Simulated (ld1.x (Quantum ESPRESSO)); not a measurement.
## osmium (Os): ultrasoft pseudisation with PBE, scalar-relativistic reference atom.

* Element: Os (Z = 76)
* Generator: ld1.x (Quantum ESPRESSO) 7.5
* Type: ultrasoft
* Functional: PBE
* Relativity: scalar-relativistic
* Frozen core: [Kr] 4d10 4f14
* Valence charge: 16
* Reference configuration: 5s2 5p6 5d6 6s1.5 6p0 (charge +0.5)
* Partial waves: 5s (bound): rcut 1.30, rcutus 1.70 bohr; 6s (bound): rcut 1.30, rcutus 1.70 bohr; 5p (bound): rcut 1.55, rcutus 1.60 bohr; 6p (bound, empty): rcut 1.55, rcutus 1.60 bohr; 5d (bound): rcut 1.20, rcutus 1.40 bohr; 5d channel at 0.95 Ry: rcut 1.20, rcutus 1.40 bohr
* Local potential: all-electron potential smoothed inside 1.30 bohr (lloc = -1)
* Core correction: a·sin(br)/r model core inside 0.90 bohr
* Augmentation charge: PSQ, radius 1.00 bohr

Question: Estimate the cutoffs (Ry, on a coarse ladder) from which the occupation-weighted sum of valence levels, in a spherical-Bessel basis at the reference potential, stays within 10 and 1 mRy of its value at 400 Ry.

Answer: 50 Ry and 90 Ry.

Question: Does the potential have ghost states?

Answer: No extra level below or beside the all-electron valence levels (s, p, d, f tested).

Question: Is the overlap operator S = 1 + Σ q|β⟩⟨β| positive definite (Bessel basis up to 400 Ry)?

Answer: Yes: its lowest eigenvalue is 0.07 (s channel).

Question: Which valence shell sets the plane-wave cutoff?

Answer: 5d: its level needs 50 Ry to come within 1 mRy, against 35 Ry for 6s.

Question: Tests: 5s2 5p6 5d6 6s2 6p0; 5s2 5p6 5d6 6s1 6p0; 5s2 5p6 5d6 6s0 6p0; 5s2 5p6 5d7 6s0 6p0; 5s2 5p5 5d6 6s2 6p0; 5s2 5p6 5d6 6s0 6p2; 5s1 5p6 5d6 6s2 6p0. Which has the largest error in its energy relative to the reference configuration, and how large is it?

Answer: 5s1 5p6 5d6 6s2 6p0, with -176 meV (all-electron minus pseudo) on +94.31 eV.

Time and hardware: the run behind this took 2.3 s on one thread (processor not recorded).
